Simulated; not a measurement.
Species: Xe. Configuration: [Xe] (the NIST ground configuration). Calculated with a radial shooting solver on a logarithmic mesh with Libxc functionals: Dirac Kohn-Sham, HCTH/407, spin-unpolarised, spherical densities, point nucleus.

X-ray form factor f0, the Fourier transform of the density (f0(0) = 54):

sin(theta)/lambda (1/angstrom)  f0 (electrons)
0.05                                    52.929
0.1                                     50.170
0.15                                    46.670
0.2                                     43.185
0.25                                    40.051
0.3                                     37.312
0.4                                     32.708
0.5                                     28.826
0.6                                     25.516
0.8                                     20.652
1                                       17.602
1.25                                    14.890
1.5                                     12.501
2                                        8.575

The run behind this needed 0.18 s of wall time on one thread (processor not recorded).
